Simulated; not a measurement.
`BC[SiH2][SiH3]` + `CCF` → `FCC[SiH3]` + `BC[SiH3]`  (formal exchange of groups at the Si–Si bond)

Program: an electronic-structure code. Geometries: PBE0-D4/def2-TZVP. ΔE: electronic, gas phase. CCSD(T)/CBS is the MP2 limit (def2-TZVPP, def2-QZVPP) plus CCSD(T) − MP2 in def2-TZVPP, frozen cores. Functionals use def2-TZVPP. Each species was taken in one conformer, which may not be the lowest.

| species | CAM-B3LYP-D4 energy (Eh) |
| --- | --- |
| `BC[SiH2][SiH3]` | -647.34514 |
| `CCF` | -179.07082 |
| `FCC[SiH3]` | -469.77727 |
| `BC[SiH3]` | -356.63499 |

Q: Work out ΔE.

A: ΔE = (-469.77727) + (-356.63499) − (-647.34514) − (-179.07082) = 0.00370 Eh = +9.7 kJ/mol. CCSD(T)/CBS gives +11.8 kJ/mol.

Largest T1 diagnostic among the species: 0.012.

Leaving LDA and LC-ωPBE aside and taking each functional with its dispersion term where it has one, the values, not all of them listed here, spread over 17.8 kJ/mol, from ωB97M-V to PBE-D4. In def2-TZVPP, CCSD(T) changes the Hartree–Fock value by +8.4 kJ/mol (the triples alone add +1.3 kJ/mol) and MP2 changes it by +3.5 kJ/mol.

Wall times of runs on species here (8 to 13 atoms): LC-wPBE/def2-TZVPP single point (3 runs), 2.7 to 3.9 s each; PBE0-D4/def2-TZVP vibrational analysis (4 runs), 30 s to 3.3 min each. They ran on 2 to 4 threads of Arm Neoverse V1 or Arm Neoverse V2 (where recorded). Some hosts were shared with other jobs. The program was a development build.
